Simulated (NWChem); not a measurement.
Species: C₂HCl₂ cation

```xyz
5

Cl    -0.2604    -2.0801     0.0000
C      0.2423    -0.6028     0.0000
C      0.6787     0.6211     0.0000
Cl    -0.3247     1.9803     0.0000
H      1.7781     0.7557     0.0000
```
Atoms are numbered in this order, from 1.

Level: PBE0/def2-SVP (NWChem), optimised geometry, unscaled harmonic frequencies. 

Question: List the harmonic frequencies with IR intensities, and the thermochemistry.

Answer: 
| frequency (cm⁻¹) | IR intensity (km/mol) |
|---|---|
| 86 | 2.3 |
| 264 | 6.6 |
| 494 | 1.5 |
| 729 | 26.5 |
| 738 | 4.3 |
| 940 | 90.7 |
| 1149 | 7.8 |
| 1880 | 101.1 |
| 3092 | 157.1 |

| Property | Result |
|---|---|
| zero-point energy | 13.4 kcal/mol |
| thermal correction to the enthalpy at 298.15 K (with zero-point energy) | 16.8 kcal/mol |
| heat capacity Cv | 13.2 cal/(mol K) |
| entropy at 298.15 K and 1 atm (symmetry number 1) | 72.0 cal/(mol K) |

Rigid rotor and harmonic oscillator; modes under 100 cm⁻¹ make the entropy uncertain.
